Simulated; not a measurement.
Results of a calculation; reference values are marked as such.
The ruthenium ion Ru+, configuration [Kr] 4d6 5p1 (not the ground configuration). Level of theory: Dirac Kohn-Sham, PBEsol, spin-unpolarised, spherical densities, finite nucleus; open shells fill j = l - 1/2 first; Fermi nuclear charge, rms radius 4.4809 fm (a radial shooting solver on a logarithmic mesh with Libxc functionals).

Normalised radial functions P(r) = r R(r) (large component), r in bohr:

```
   r/bohr * 3d5/2 (the largest magnitude, 1.63, reaches the edge; | marks zero)
 0.004966 *
 0.006676 *
 0.008976 *
  0.01197 *
   0.0161 *
  0.02164 |*
  0.02909 |*
  0.03912 | *
  0.05217 |    *
  0.07014 |        *
  0.09431 |                *
   0.1268 |                          *
   0.1691 |                                      *
   0.2274 |                                                  *
   0.3057 |                                                      *
    0.411 |                                                *
   0.5525 |                                  *
    0.737 |                  *
   0.9908 |      *
    1.332 | *
    1.791 *
    2.408 *
    3.212 *
    4.318 *
    5.805 *
    7.805 *
    10.49 *
```

3d5/2: eigenvalue -283.66 eV, 0 radial nodes, <r> = 0.386 bohr, 90 % of the charge inside 0.614 bohr.

Timing: the calculation behind this needed 0.17 s of wall time on one thread (processor not recorded).
